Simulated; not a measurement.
Reactions of `[CH3][Ga]([SiH3])[SH]`.

Calculated with an electronic-structure code (gas phase, PBE0-D4/def2-TZVP geometries, no zero-point term in ΔE). CBS: MP2 limit from def2 TZ/QZ plus the TZ coupled-cluster correction, frozen cores. This one scheme is used for every species. Open shells (•) are unrestricted, without spin–orbit coupling. For Br, Ga outer-core shells are correlated without core-valence functions, which leaves a few kJ/mol of doubt a bond. Scalar relativity is left out up to krypton. Each species was taken in one conformer, which may not be the lowest. Close contacts that the SMILES don't draw, and that count in the energies: S···Ga 2.84 Å in `[CH3][GaH][SiH2]S`.

```
                                                                      reaction  MP2/CBS(def2) (kcal/mol)  CCSD/CBS(def2) (kcal/mol)
              `[CH3][Ga]([SiH3])[SH]` + `C=C=N` → `C=C=NC` + `[SiH3][GaH][SH]`                      15.1                       14.2
                       `[CH3][Ga]([SiH3])[SH]` + H₂ → `[CH3][GaH][SiH3]` + H₂S                      25.2                       21.4
                                 `[CH3][Ga]([SiH3])[SH]` → `[CH3][GaH][SiH2]S`                      14.1                       15.2
                         `[CH3][Ga]([SiH3])[SH]` → `[CH3][GaH][SH]` + `[SiH2]`                      65.6                       60.4
    `[CH3][Ga]([SiH3])[SH]` + `C[SiH](O)O` → `CO[SiH](C)O` + `[SiH3][GaH][SH]`                      25.3                       22.7
                  `[CH3][Ga]([SiH3])[SH]` + HBr → `[CH3][Ga]([SH])[Br]` + SiH₄                     -30.8                      -29.3
                        `[CH3][Ga]([SiH3])[SH]` → `[CH3][Ga][SiH3]`• + `[SH]`•                      98.2                       91.0
                              `[CH3][Ga]([SiH3])[SH]` → `[SiH3][CH2][GaH][SH]`                       1.8                        3.0
                  `[CH3][Ga]([SiH3])[SH]` + H–F → `[CH3][Ga]([F])[SiH3]` + H₂S                       2.9                        0.8
`[CH3][Ga]([SiH3])[SH]` + `S[SiH]1CO1` → `[SiH3]S[SiH]1CO1` + `[CH3][GaH][SH]`                     -11.5                       -9.4
```

Give the CCSD(T)/CBS values in the same order. (Estimate.)

The calculation gave: 14.4, 22.8, 14.5, 61.7, 23.1, -28.8, 93.7, 3.0, 1.6, -9.5 kcal/mol.

Largest T1 diagnostic: 0.015, for `C=C=N`.

Wall-clock times of runs on species here (2 to 13 atoms): PBE0-D4/def2-TZVP relaxation (22 runs), 0.15 to 86 s each on 2 to 4 threads, plus one NVIDIA H100 GPU for one of the runs; PBE0-D4/def2-TZVP vibrational analysis (17 runs), 0.15 s to 2.5 min each on 2 to 4 threads. They ran on various AMD EPYC, Arm Neoverse and Intel Xeon processors (where recorded). Some hosts and some GPUs were shared with other jobs. The program was a development build.
